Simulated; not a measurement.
Question: The mean radii <r> (bohr) of the occupied orbitals of an atom or ion are listed with their occupations. All-electron calculation, Dirac Kohn-Sham, SOGGA, spin-unpolarised, spherical densities, finite nucleus; Fermi nuclear charge, rms radius of each element as measured or else 0.836 A^(1/3) + 0.57 fm. Program: a radial shooting solver on a logarithmic mesh with Libxc functionals.

| orbital | occ. | <r> |
|---|---|---|
| 1s1/2 | 2 | 0.01221 |
| 2s1/2 | 2 | 0.05033 |
| 2p1/2 | 2 | 0.04025 |
| 2p3/2 | 4 | 0.05149 |
| 3s1/2 | 2 | 0.1315 |
| 3p1/2 | 2 | 0.1229 |
| 3p3/2 | 4 | 0.1430 |
| 3d3/2 | 4 | 0.1227 |
| 3d5/2 | 6 | 0.1285 |
| 4s1/2 | 2 | 0.2840 |
| 4p1/2 | 2 | 0.2809 |
| 4p3/2 | 4 | 0.3194 |
| 4d3/2 | 4 | 0.3133 |
| 4d5/2 | 6 | 0.3244 |
| 4f5/2 | 6 | 0.3076 |
| 4f7/2 | 8 | 0.3129 |
| 5s1/2 | 2 | 0.5785 |
| 5p1/2 | 2 | 0.5961 |
| 5p3/2 | 4 | 0.6771 |
| 5d3/2 | 4 | 0.7414 |
| 5d5/2 | 6 | 0.7689 |
| 6s1/2 | 2 | 1.258 |
| 6p1/2 | 1.66667 | 1.382 |
| 6p3/2 | 3.33333 | 1.610 |
| 5f5/2 | 4.28571 | 1.061 |
| 5f7/2 | 5.71429 | 1.089 |
| 7p1/2 | 0.333333 | 3.324 |
| 7p3/2 | 0.666667 | 3.734 |

Name the element and its charge. Open shells, if any, are shared by 2j + 1.

Answer: Z = 99, einsteinium, charge +3: Es3+ in [Hg] 5f10 6p5 7p1. The 1s radius gives Z: for a bare nucleus <r> = (2 gamma + 1)/(2Z) with gamma = sqrt(1 - (Z/c)^2), 0.01203 bohr for Z = 99, and screening makes it slightly larger (0.01221 here). The occupations add up to 96, and the charge is Z minus that.

Cost: the calculation behind this took 0.27 s of wall time on one thread (processor not recorded).
